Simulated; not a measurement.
[Ni(dmso-O)(NH3)5]2+ (C2H21N5NiOS²⁺). Charge 2, multiplicity 3. Geometry r2SCAN-D4/def2-SVP; atoms count from 1.

```
atom   x (Å)   y (Å)   z (Å)
 Ni1   0.578  -0.879   0.274
  O2  -0.823   0.654  -0.045
  S3  -0.769   1.923  -0.956
  C4  -1.019   3.315   0.163
  C5  -2.361   1.951  -1.802
  H6  -1.117   4.234  -0.433
  H7  -1.924   3.133   0.763
  H8  -0.129   3.390   0.803
  H9  -3.163   1.857  -1.054
 H10  -2.380   1.109  -2.508
 H11  -2.446   2.896  -2.360
 N12   1.875  -2.511   0.736
 H13   2.249  -3.017  -0.073
 H14   1.427  -3.238   1.303
 H15   2.706  -2.245   1.275
 N16  -0.003  -1.711  -1.610
 H17  -0.095  -2.731  -1.659
 H18   0.557  -1.465  -2.432
 H19  -0.940  -1.350  -1.813
 N20   0.937   0.065   2.155
 H21   0.148   0.707   2.282
 H22   1.773   0.646   2.265
 H23   0.936  -0.534   2.987
 N24  -1.139  -1.803   1.150
 H25  -1.126  -2.019   2.151
 H26  -1.515  -2.650   0.712
 H27  -1.869  -1.091   1.035
 N28   2.175   0.185  -0.681
 H29   2.813   0.684  -0.053
 H30   1.847   0.904  -1.334
 H31   2.794  -0.410  -1.243
```

Single mean-field runs in def2-TZVP are fitted with def2-universal-jkfit.

Estimate the Mulliken populations of the heavy atoms from the PBE0/def2-TZVP orbitals of the program.


| atom | charge (e) | spin (α − β) | d electrons |
| --- | --- | --- | --- |
| Ni1 | 0.58 | 1.67 | 8.44 |
| O2 | -0.57 | 0.03 | – |
| S3 | 0.41 | 0.00 | – |
| C4 | -0.37 | 0.00 | – |
| C5 | -0.37 | 0.00 | – |
| N12 | -0.61 | 0.06 | – |
| N16 | -0.63 | 0.06 | – |
| N20 | -0.62 | 0.06 | – |
| N24 | -0.63 | 0.06 | – |
| N28 | -0.63 | 0.06 | – |
Mulliken values depend strongly on the basis.

Where does the spin sit?

Summed by element: Ni 1.67, O 0.03, S 0.00, C 0.00, H -0.02, N 0.30, of 2 unpaired in all. Largest on single atoms: Ni1 1.67, N24 0.06, N12 0.06.

And the Mayer bond orders between heavy atoms (over 0.3)?

Ni1–N12 0.42 (2.13 Å); Ni1–N16 0.39 (2.14 Å); Ni1–N20 0.40 (2.14 Å); Ni1–N24 0.41 (2.14 Å); Ni1–N28 0.39 (2.14 Å); O2–S3 1.36 (1.56 Å); S3–C4 0.99 (1.80 Å); S3–C5 0.99 (1.80 Å).
